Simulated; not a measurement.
The same ligand exchange along the group B, Al, Ga, In.

Program: an electronic-structure code. Geometries: PBE0-D4/def2-TZVP. ΔE: electronic, gas phase. CBS: MP2 limit from def2 TZ/QZ plus the TZ coupled-cluster correction, frozen cores. This one scheme is used for every species. DFT in def2-TZVPP. B3LYP here is the variant with VWN-RPA as its local correlation; programs differ in this. Elements past krypton have def2 core potentials. For Ga, In, Se outer-core shells are correlated without core-valence functions, which leaves a few kJ/mol of doubt a bond. Scalar relativity is left out up to krypton. Each species was taken in one conformer, which may not be the lowest.

| reaction | CCSD(T)/CBS(def2) (kJ/mol) |
| --- | --- |
| `FB(F)Cl` + `C[SeH]` → `C[Se]B(F)F` + HCl | 15 |
| `[F][Al]([F])[Cl]` + `C[SeH]` → `C[Se][Al]([F])[F]` + HCl | ? |
| `[F][Ga]([F])[Cl]` + `C[SeH]` → `C[Se][Ga]([F])[F]` + HCl | -5 |
| `[F][In]([F])[Cl]` + `C[SeH]` → `C[Se][In]([F])[F]` + HCl | -15 |

(1) Fill in the missing values. (Estimate.)

Largest T1 diagnostic: 0.016, for `[F][In]([F])[Cl]`.

Results:

(1) The program gave: `[F][Al]([F])[Cl]` + `C[SeH]` → `C[Se][Al]([F])[F]` + HCl: +38.7 kJ/mol.

Wall times of runs on species here (2 to 8 atoms): PBE0-D4/def2-TZVPP single point (10 runs), 0.2 to 4.6 s each; PBE0-D4/def2-TZVP vibrational analysis (10 runs), 1.5 s to 3 min each. They ran on 2 to 4 threads of various AMD EPYC and Arm Neoverse processors (where recorded). Some hosts were shared with other jobs. The program was a development build.
